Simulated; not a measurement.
Reactions of Cl2F2H2Si2 (`F[SiH2][Si](F)(Cl)Cl`).

Computed with an electronic-structure code on PBE0-D4/def2-TZVP structures; ΔE is electronic, products minus reactants. CBS: MP2 limit from def2 TZ/QZ plus the TZ coupled-cluster correction, frozen cores. This one scheme is used for every species, atoms too. Functionals use def2-TZVPP. Open shells (•) are unrestricted, without spin–orbit coupling. Spin–orbit coupling would lower the free atoms: a little for F. Each species was taken in one conformer, which may not be the lowest.

```csv
reaction,CCSD(T)/CBS(def2) (kJ/mol)
`F[SiH2][Si](F)(Cl)Cl` + `CN[SiH3]` → `CN([SiH3])[SiH2]F` + `F[SiH](Cl)Cl`,-100
`F[SiH2][Si](F)(Cl)Cl` → `F[Si]Cl` + `F[SiH2]Cl`,126
`F[SiH2][Si](F)(Cl)Cl` + H₂S → `F[Si](S)(Cl)Cl` + `F[SiH3]`,?
`F[SiH2][Si](F)(Cl)Cl` → `F[Si](F)(Cl)Cl` + `[SiH2]`,205
`F[SiH2][Si](F)(Cl)Cl` → F• + `F[Si]([SiH2])(Cl)Cl`•,623
```

**Question.** Fill in the missing values. (Estimate.)

**Answer.** The program gave: `F[SiH2][Si](F)(Cl)Cl` + H₂S → `F[Si](S)(Cl)Cl` + `F[SiH3]`: -72.6 kJ/mol.

Largest T1 diagnostic: 0.014, for `[SiH2]`.

Wall times of runs on species here: PBE0-D4/def2-TZVP vibrational analysis (11 runs), 0.9 s to 2.9 min each. They ran on 2 to 4 threads of various AMD EPYC and Arm Neoverse processors (where recorded), plus one NVIDIA H100 GPU for one of the runs. Some shared hosts and GPUs; development build.
